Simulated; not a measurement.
Fm4+, configuration [Xe] 4f14 5d10 5f10 6p6 6d2 (not the ground configuration).

Method: scalar-relativistic Kohn-Sham, PBE, spin-polarised, spherical densities, finite nucleus; open shells are filled with parallel spins first (spin-orbit coupling, left out, can overturn this in heavy ions); Fermi nuclear charge, rms radius 5.89 fm (estimated from 0.836 A^(1/3) + 0.57 fm); computed with a radial shooting solver on a logarithmic mesh with Libxc functionals.

Energy parts (eV):
total: -943808.98
kinetic: 1153106.03
electron-nucleus: -2423758.75
Hartree: 341761.77
exchange-correlation: -14918.03

Orbitals (lengths in bohr, moments of r in powers of bohr; r(max) is where P^2 peaks):
| orbital | occ. | eigenvalue (eV) | <r^2> | r(max) | <r^4> |
|---|---|---|---|---|---|
| 1s up | 1 | -142618.4 | 0.0002050 | 0.006920 | 1.239e-07 |
| 1s down | 1 | -142618.4 | 0.0002050 | 0.006920 | 1.239e-07 |
| 2s up | 1 | -27606.74 | 0.003027 | 0.04225 | 0.00001623 |
| 2s down | 1 | -27606.66 | 0.003026 | 0.04225 | 0.00001623 |
| 2p up | 3 | -22204.71 | 0.002844 | 0.03708 | 0.00001624 |
| 2p down | 3 | -22204.63 | 0.002844 | 0.03708 | 0.00001624 |
| 3s up | 1 | -7194.387 | 0.01943 | 0.1203 | 0.0005708 |
| 3s down | 1 | -7193.723 | 0.01943 | 0.1203 | 0.0005708 |
| 3p up | 3 | -5722.838 | 0.02161 | 0.1253 | 0.0007308 |
| 3p down | 3 | -5722.128 | 0.02161 | 0.1253 | 0.0007307 |
| 3d up | 5 | -4605.699 | 0.01815 | 0.1029 | 0.0005719 |
| 3d down | 5 | -4605.114 | 0.01814 | 0.1029 | 0.0005718 |
| 4s up | 1 | -1960.680 | 0.08806 | 0.2669 | 0.01106 |
| 4s down | 1 | -1960.229 | 0.08807 | 0.2669 | 0.01106 |
| 4p up | 3 | -1481.549 | 0.1054 | 0.2894 | 0.01609 |
| 4p down | 3 | -1481.175 | 0.1054 | 0.2895 | 0.01609 |
| 4d up | 5 | -1055.932 | 0.1139 | 0.2919 | 0.01977 |
| 4d down | 5 | -1055.507 | 0.1139 | 0.2919 | 0.01974 |
| 4f up | 7 | -625.6360 | 0.1077 | 0.2496 | 0.02007 |
| 4f down | 7 | -624.9768 | 0.1077 | 0.2497 | 0.02002 |
| 5s up | 1 | -495.2335 | 0.3590 | 0.5432 | 0.1795 |
| 5s down | 1 | -493.2012 | 0.3581 | 0.5427 | 0.1786 |
| 5p up | 3 | -341.6151 | 0.4628 | 0.6084 | 0.3034 |
| 5p down | 3 | -339.0849 | 0.4615 | 0.6076 | 0.3017 |
| 5d up | 5 | -195.5027 | 0.6180 | 0.6773 | 0.5681 |
| 5d down | 5 | -192.6143 | 0.6162 | 0.6761 | 0.5653 |
| 5f up | 7 | -60.7702 | 1.166 | 0.8085 | 2.447 |
| 5f down | 3 | -57.6688 | 1.172 | 0.8067 | 2.492 |
| 6p up | 3 | -74.2333 | 2.406 | 1.337 | 8.306 |
| 6p down | 3 | -71.4330 | 2.425 | 1.339 | 8.472 |
| 6d up | 2 | -39.6684 | 4.465 | 1.749 | 29.88 |
| 6d down | 0 | -37.3177 | 4.601 | 1.759 | 31.89 |

The highest occupied level is 6d up at -39.668 eV. The density falls to 0.001 e/bohr^3 at r = 3.49 bohr. The electron density at the nucleus is 1.367e+07 e/bohr^3 (large components only). Spin moment in Bohr magnetons: 6. The spin density at the nucleus is -80.49 e/bohr^3 (1s -0.18, 2s -5.69, 3s -23.40, 4s 24.07, 5s -75.30). Summed over all electrons, <r^2> = 48.59 bohr^2, which gives a Langevin (diamagnetic) susceptibility term of -38.5 x 10^-6 cm^3/mol.

Run time: the calculation behind this took 0.32 s of wall time on one thread (processor not recorded).
